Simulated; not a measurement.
`C=CC[Te][Hf]([Cl])([Cl])[Cl]` + H–F → `[F][Hf]([Cl])([Cl])[Cl]` + `C=CC[TeH]`  (ligand exchange at the Hf–Te bond)

Computed with an electronic-structure code on PBE0-D4/def2-TZVP structures; ΔE is electronic, products minus reactants. CCSD(T)/CBS adds triple-zeta CCSD(T) − MP2 to the extrapolated MP2 energy (def2 sets, frozen cores). This one scheme is used for every species. Functionals use def2-TZVPP. HSE06 is defined as in plane-wave codes. def2 core potentials past Kr. For Hf, Te outer-core shells are correlated without core-valence functions, which leaves a few kJ/mol of doubt a bond. One conformer a species, not always the lowest.

CCSD(T)/CBS gives -10.1 kcal/mol.

Another level gave -13.7 kcal/mol. Which?
A. BLYP-D4/def2-TZVPP
B. CCSD/def2-TZVPP
C. HSE06-D4/def2-TZVPP
D. CCSD(T)/def2-TZVPP

B. CCSD/def2-TZVPP -13.7, CCSD(T)/def2-TZVPP -10.4, HSE06-D4 -11.8, BLYP-D4 -18.5 kcal/mol.

Largest T1 diagnostic among the species: 0.014.

In def2-TZVPP, CCSD(T) changes the Hartree–Fock value by +15.2 kcal/mol (the triples alone add +3.2 kcal/mol) and MP2 changes it by +21.7 kcal/mol. From PBE to PBE0 (25 % exact exchange), in def2-TZVPP and without D4, ΔE moves by +2.3 kcal/mol. At CCSD(T), def2-SVP lies −7.1 kcal/mol from the extrapolated value and def2-TZVPP −0.3 kcal/mol.

CCSD(T)/CBS has its own doubt, a few kJ/mol and more with outer-core shells, so smaller differences from it don't rank the levels.

Wall times of runs on species here: PBE0-D4/def2-TZVP vibrational analysis (4 runs), 1.2 s to 4.4 min each. They ran on 2 to 4 threads of AMD EPYC 7R13 or Intel Xeon Platinum 8488C (where recorded), plus one NVIDIA H100 GPU for one of the runs. Some shared hosts and GPUs; development build.
